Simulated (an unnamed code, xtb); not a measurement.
**Relative energy of two isomers of C4H6OSSi**

Structure X is `[SiH3]c1coc(S)c1`, a singlet and structure Y is `[SiH3]c1occc1S`, a singlet. Both are isolated molecules in the gas phase, relaxed with B3LYP/def2-SVP; the shapes shown needn't be the lowest conformers.

X (Å):

```yaml
atoms:
  - { symbol: C, position_ang: [-0.9215, 0.0840, 0.1092] }
  - { symbol: C, position_ang: [-0.7219, 0.6664, 1.3367] }
  - { symbol: C, position_ang: [1.2868, 0.2545, 0.5741] }
  - { symbol: C, position_ang: [0.4096, -0.1785, -0.3835] }
  - { symbol: O, position_ang: [0.5920, 0.7660, 1.6354] }
  - { symbol: S, position_ang: [3.0345, 0.1296, 0.6824] }
  - { symbol: Si, position_ang: [-2.5711, -0.2570, -0.7013] }
  - { symbol: H, position_ang: [-2.7460, -1.7151, -0.9666] }
  - { symbol: H, position_ang: [-2.6873, 0.4638, -2.0031] }
  - { symbol: H, position_ang: [-3.6555, 0.2073, 0.2115] }
  - { symbol: H, position_ang: [-1.4080, 1.0557, 2.0862] }
  - { symbol: H, position_ang: [3.3080, 1.4583, 0.6306] }
  - { symbol: H, position_ang: [0.6890, -0.6269, -1.3349] }
```

Y (Å):

```xyz
13

C    -0.7330    0.1003    0.4654
C     0.2198    2.0518    0.8547
C     0.6270    1.6928   -0.3977
C     0.0118    0.4209   -0.6506
O    -0.5987    1.1109    1.3799
S     0.0560   -0.5442   -2.1416
Si   -1.8001   -1.3881    0.8938
H    -1.0059   -2.6439    0.7844
H    -2.9792   -1.4838   -0.0126
H    -2.2681   -1.2122    2.2966
H     0.4180    2.9189    1.4807
H     1.2759    2.2527   -1.0672
H     1.3241   -1.0067   -2.0115
```

Problem. Estimate E(Y) − E(X) at the level CCSD(T)/def2-SVP + ΔMP2/def2-TZVPP.

Solution. Too close to call at this level: CCSD(T)/def2-SVP + ΔMP2/def2-TZVPP gives E(Y) − E(X) = +1.65 kcal/mol.

Level by level:

```csv
level,geometry,E(Y) − E(X) (kcal/mol),departure from the last row (kcal/mol),"job, with rough time for the two"
GFN2-xTB,GFN2-xTB,−1.76,−3.41,optimisation
HF/STO-3G,GFN2-xTB,+1.65,+0.01,"single point, 0.62 s"
r2SCAN-D4/def2-SVP,GFN2-xTB,+0.46,−1.19,"single point, 3.5 s"
B3LYP/def2-SVP,B3LYP/def2-SVP,+1.54,−0.11,"optimisation, 2.4 min"
HF/def2-SVP,B3LYP/def2-SVP,+1.68,+0.03,part of the CCSD(T) run
MP2/def2-SVP,B3LYP/def2-SVP,+1.31,−0.34,part of the CCSD(T) run
CCSD(T)/def2-SVP,B3LYP/def2-SVP,+1.30,−0.35,single point
CCSD(T)/def2-SVP + ΔMP2/def2-TZVPP,B3LYP/def2-SVP,+1.65,,"single point, 55 s"
```

As drawn, both hold the same kinds of bond in the same numbers.

GFN2-xTB puts the two in the other order. r2SCAN-D4/def2-SVP finds them nearly level. The largest departure from CCSD(T)/def2-SVP + ΔMP2/def2-TZVPP is that of GFN2-xTB, 3.41 kcal/mol. The last row adds to CCSD(T) the change of the MP2 difference between the two basis sets, here +0.35 kcal/mol.

With thermal terms from frequencies at re-optimised GFN2-xTB minima (ideal gas, soft modes damped towards free rotors, one conformer each, 298.15 K, 1 atm): on the last row, ΔE + ΔZPE = +1.66, ΔH = +1.70, ΔG = +1.52 kcal/mol.

The correlated steps freeze 15 core orbitals. Run with the unnamed code, xtb 6.7.1; the last row on 2 threads of Intel(R) Xeon(R) 6975P-C (Granite Rapids) on a shared host.
